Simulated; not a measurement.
# Molecular dynamics of Th₁₈B

Input file:

```yaml
crystal:
  lattice:
    - [15.24, 0.0, 0.0]
    - [0.0, 7.184205, 0.0]
    - [0.0, 0.0, 14.592102]
  atoms:
    - { symbol: Th, position: [0.0, 0.0, 0.0685302] }
    - { symbol: Th, position: [0.3333333, 0.0, 0.0685302] }
    - { symbol: Th, position: [0.6666667, 0.0, 0.0685302] }
    - { symbol: Th, position: [0.0, 0.5, 0.0685302] }
    - { symbol: Th, position: [0.3333333, 0.5, 0.0685302] }
    - { symbol: Th, position: [0.6666667, 0.5, 0.0685302] }
    - { symbol: Th, position: [0.1939019, 0.27638562, 0.2261278] }
    - { symbol: Th, position: [0.50709303, 0.24628631, 0.20678333] }
    - { symbol: Th, position: [0.83766177, 0.25128488, 0.17423268] }
    - { symbol: Th, position: [0.1753047, 0.73983035, 0.22087706] }
    - { symbol: Th, position: [0.50563485, 0.74217197, 0.21510824] }
    - { symbol: Th, position: [0.82521713, 0.77088429, 0.19543775] }
    - { symbol: Th, position: [-0.02679532, 0.05395808, 0.31712731] }
    - { symbol: Th, position: [0.36453731, 0.00877764, 0.33384886] }
    - { symbol: Th, position: [0.69445327, 0.0406442, 0.33447998] }
    - { symbol: Th, position: [-0.02736541, 0.5192452, 0.33982156] }
    - { symbol: Th, position: [0.36618039, 0.50822252, 0.34095891] }
    - { symbol: Th, position: [0.69483207, 0.47747351, 0.32670042] }
    - { symbol: B, position: [0.83365591, 0.25452523, 0.3577357] }
basis:
  ecutwfc: 420.0
kpoints:
  mp_grid: { grid: [1, 3, 1] }
hamiltonian:
  xc: pbe
scf:
  occupations: { method: fermi_dirac, width: 0.05 }
  lower_state_search: "off"
  max_iter: 57
md:
  timestep: 1
  n_steps: 200
  ensemble: nvt_nose_hoover
  temperature: 1800.0
  initial_velocities: zero
  seed: 875150
  nose_hoover: { tau: 100.0, chain_length: 1 }
  constraints: [{ sites: [0, 1, 2, 3, 4, 5] }]
```

Run as:

```bash
$ dft run input.yaml --threads 4 --pin off --max-ram 10240MiB --backend cpu --events-out ev --progress --plain --runs-dir out
```

It goes on from the last frame of an earlier run, with new velocities.

Output, in part (step lines):

```
md step     0: t =     0.00 fs  T =     0.0 K  F+E_penalty+E_count = -238342.73041849 eV  E_kin = 0.000000 eV  conserved = -238342.73041849 eV  (11 SCF iters)
md step     1: t =     1.00 fs  T =     0.2 K  F+E_penalty+E_count = -238342.73074232 eV  E_kin = 0.000324 eV  conserved = -238342.73041859 eV  (4 SCF iters)
md step     2: t =     2.00 fs  T =     0.8 K  F+E_penalty+E_count = -238342.73171227 eV  E_kin = 0.001294 eV  conserved = -238342.73041882 eV  (4 SCF iters)
md step     3: t =     3.00 fs  T =     1.7 K  F+E_penalty+E_count = -238342.73332380 eV  E_kin = 0.002906 eV  conserved = -238342.73041929 eV  (5 SCF iters)
md step     4: t =     4.00 fs  T =     3.1 K  F+E_penalty+E_count = -238342.73556922 eV  E_kin = 0.005154 eV  conserved = -238342.73041996 eV  (5 SCF iters)
md step     5: t =     5.00 fs  T =     4.8 K  F+E_penalty+E_count = -238342.73843798 eV  E_kin = 0.008027 eV  conserved = -238342.73042083 eV  (3 SCF iters)
md step     6: t =     6.00 fs  T =     6.9 K  F+E_penalty+E_count = -238342.74191656 eV  E_kin = 0.011516 eV  conserved = -238342.73042190 eV  (3 SCF iters)
md step     7: t =     7.00 fs  T =     9.3 K  F+E_penalty+E_count = -238342.74598868 eV  E_kin = 0.015604 eV  conserved = -238342.73042313 eV  (3 SCF iters)
[... lines left out ...]
md step   200: t =   200.00 fs  T =  3952.4 K  F+E_penalty+E_count = -238343.07920523 eV  E_kin = 6.641499 eV  conserved = -238342.73048332 eV  (9 SCF iters)
```

The steps, from the saved trajectory:

| time (fs) | T (K) | potential energy less start (eV) | conserved less start (meV/atom) |
| --- | --- | --- | --- |
| 0 | 0 | 0.000 | 0.00 |
| 6 | 7 | -0.011 | 0.00 |
| 12 | 26 | -0.044 | 0.00 |
| 18 | 56 | -0.093 | 0.00 |
| 24 | 92 | -0.150 | 0.00 |
| 30 | 131 | -0.209 | 0.00 |
| 36 | 171 | -0.268 | 0.00 |
| 42 | 214 | -0.325 | 0.00 |
| 48 | 263 | -0.386 | 0.00 |
| 54 | 321 | -0.457 | 0.00 |
| 60 | 396 | -0.544 | 0.00 |
| 66 | 489 | -0.650 | 0.00 |
| 72 | 603 | -0.772 | 0.00 |
| 78 | 731 | -0.900 | 0.00 |
| 84 | 870 | -1.021 | 0.00 |
| 90 | 1013 | -1.125 | 0.00 |
| 96 | 1159 | -1.205 | 0.00 |
| 102 | 1309 | -1.265 | 0.00 |
| 108 | 1471 | -1.317 | 0.00 |
| 114 | 1661 | -1.384 | 0.00 |
| 120 | 1886 | -1.476 | 0.00 |
| 126 | 2136 | -1.572 | 0.00 |
| 132 | 2387 | -1.634 | -0.01 |
| 138 | 2620 | -1.636 | 0.00 |
| 144 | 2830 | -1.581 | 0.00 |
| 150 | 3040 | -1.514 | 0.01 |
| 156 | 3272 | -1.481 | 0.00 |
| 162 | 3512 | -1.461 | 0.00 |
| 168 | 3708 | -1.383 | -0.01 |
| 174 | 3827 | -1.206 | 0.00 |
| 180 | 3880 | -0.960 | 0.01 |
| 186 | 3907 | -0.723 | 0.01 |
| 192 | 3941 | -0.549 | 0.01 |
| 198 | 3959 | -0.406 | 0.00 |

All steps were run. The conserved energy stayed within 0.012 meV per atom of its start (net change -0.0034 meV per atom), so the integration is sound. The mean temperature of the second half is 61 % above the set value. A run of 0.2 ps of so small a system gives no equilibrium averages. Limits of this set-up: coarse k mesh, thin slab, slab without dipole correction, odd electron count without spin.

Mean squared displacements from the first frame to the last: Th 0.36 Å², B 0.50 Å².

Last frame:

```xyz
19
Lattice="15.2400 0.0000 0.0000 0.0000 7.1842 0.0000 0.0000 0.0000 14.5921" Properties=species:S:1:pos:R:3
Th 0.000 0.000 1.000
Th 5.080 0.000 1.000
Th 10.160 0.000 1.000
Th 0.000 3.592 1.000
Th 5.080 3.592 1.000
Th 10.160 3.592 1.000
Th 2.661 1.633 2.634
Th 7.687 1.936 2.490
Th 12.569 1.903 1.810
Th 2.941 5.610 2.603
Th 7.893 5.590 2.407
Th 12.785 5.350 2.174
Th -0.478 0.155 4.349
Th 5.208 -0.015 4.258
Th 10.853 0.094 4.254
Th -0.722 3.487 4.065
Th 5.249 3.608 4.120
Th 10.719 3.701 4.417
B 12.574 1.801 4.524
```

Run time: 15 min on 4 threads of Intel(R) Xeon(R) 6975P-C (Granite Rapids) (shared host), peak memory 2.4 GiB.
